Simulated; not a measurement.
Start from `C=NB(F)F` and change one atom or group to get `C[Se]B(F)F`.

PBE0-D4/def2-TZVP geometries, multiplicity 1. Each molecule was computed in one conformer, which needn't be the lowest.

Scalar relativity is left out up to krypton. Spin–orbit coupling is left out; it splits and shifts lone-pair levels of the heavy atoms by tenths of an eV.

| property | `C=NB(F)F` |
| --- | --- |
| HOMO energy (PBE/def2-TZVPP) / eV | -6.52 |
| HOMO–LUMO gap (ωB97M-V/def2-TZVPP) / eV | 11.21 |
| HOMO–LUMO gap (PBE0/def2-TZVPP) / eV | 6.58 |
| ideal-gas entropy at 298 K and 1 bar (rigid rotor, harmonic PBE0-D4/def2-TZVP) / J/(mol·K) | 305 |
| HOMO energy (ωB97M-V/def2-TZVPP) / eV | -10.28 |
| HOMO–LUMO gap (B3LYP/def2-TZVPP) / eV | 6.10 |

Q: What does the change do to each property? (Estimate.)

A: Computed: 
```json
{"property": "HOMO energy (PBE/def2-TZVPP) / eV", "`C[Se]B(F)F`": "-6.13", "shift": "0.39"}
{"property": "HOMO–LUMO gap (ωB97M-V/def2-TZVPP) / eV", "`C[Se]B(F)F`": "11.16", "shift": "-0.05"}
{"property": "HOMO–LUMO gap (PBE0/def2-TZVPP) / eV", "`C[Se]B(F)F`": "7.29", "shift": "0.71"}
{"property": "ideal-gas entropy at 298 K and 1 bar (rigid rotor, harmonic PBE0-D4/def2-TZVP) / J/(mol·K)", "`C[Se]B(F)F`": "346", "shift": "41"}
{"property": "HOMO energy (ωB97M-V/def2-TZVPP) / eV", "`C[Se]B(F)F`": "-9.43", "shift": "0.85"}
{"property": "HOMO–LUMO gap (B3LYP/def2-TZVPP) / eV", "`C[Se]B(F)F`": "6.78", "shift": "0.68"}
```

With PBE0 the HOMO rises by 0.67 eV and the LUMO rises by 1.38 eV, so the gap widens by about 0.71 eV. PBE moves the HOMO by 0.39 eV and ωB97M-V by 0.85 eV. The zero-point energy changes by 18.4 kJ/mol with +3 modes.

B3LYP here is the variant with VWN-RPA as its local correlation; programs differ in this.

Positive LUMOs are unbound, so they and the gaps depend on the basis.

Wall-clock times of runs on species here (7 to 8 atoms): PBE0-D4/def2-TZVPP single point (2 runs), 2.1 to 2.3 s each; B97M-V/def2-TZVPP single point (2 runs), 7.5 to 8 s each; wB97M-V/def2-TZVPP single point (2 runs), 8.5 to 9 s each; PBE0-D4/def2-TZVP relaxation (2 runs), 24 to 28 s each; PBE0-D4/def2-TZVP vibrational analysis (2 runs), 74 s to 1.8 min each. They ran on 2 to 4 threads of Arm Neoverse V1 or Arm Neoverse V2. The hosts were shared with other jobs. The program was a development build.
